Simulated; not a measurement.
Results of a calculation; reference values are marked as such.
Ionisation of Fr, [Rn] 7s1, to Fr+, [Rn], under several functionals. Dirac Kohn-Sham, spin-unpolarised, spherical densities, finite nucleus; a radial shooting solver on a logarithmic mesh with Libxc functionals.

| functional | E(Fr) (hartree) | Exc (hartree) | IE (eV) | -e(HOMO) (eV) | <r> HOMO (bohr) | IE error (eV) |
|---|---|---|---|---|---|---|
| BP86 | -24320.9655 | -435.4424 | 4.107 | 2.326 | 5.449 | +0.034 |
| HCTH/407 | -24331.4724 | -446.3352 | 4.299 | 2.239 | 5.703 | +0.226 |
| BLYP | -24319.5748 | -434.0323 | 4.046 | 2.114 | 5.483 | -0.026 |
| LDA (Slater exchange, Perdew-Wang correlation) | -24305.8284 | -420.1775 | 4.187 | 2.334 | 5.396 | +0.114 |
| PBE | -24318.3899 | -432.8444 | 4.030 | 2.170 | 5.523 | -0.043 |
| exchange-only B88 | -24314.8476 | -429.2669 | 3.596 | 1.746 | 5.752 | -0.476 |

NIST Atomic Spectra Database: 4.073 eV (measured). Closest: BLYP. The Delta-SCF values span 0.70 eV, the total energies 25.64 hartree. The highest occupied level is 7s1/2. Spin polarisation and multiplet splitting are left out, so open shells lie too high by an amount that depends on their filling.

Beside tabulated values, note that spin-unpolarised runs miss the spin-polarisation part of the exchange energy of open shells.

Time and hardware: 12 timed runs behind this took 0.16 to 0.19 s of wall time each (median 0.17 s), on one thread (processor not recorded).
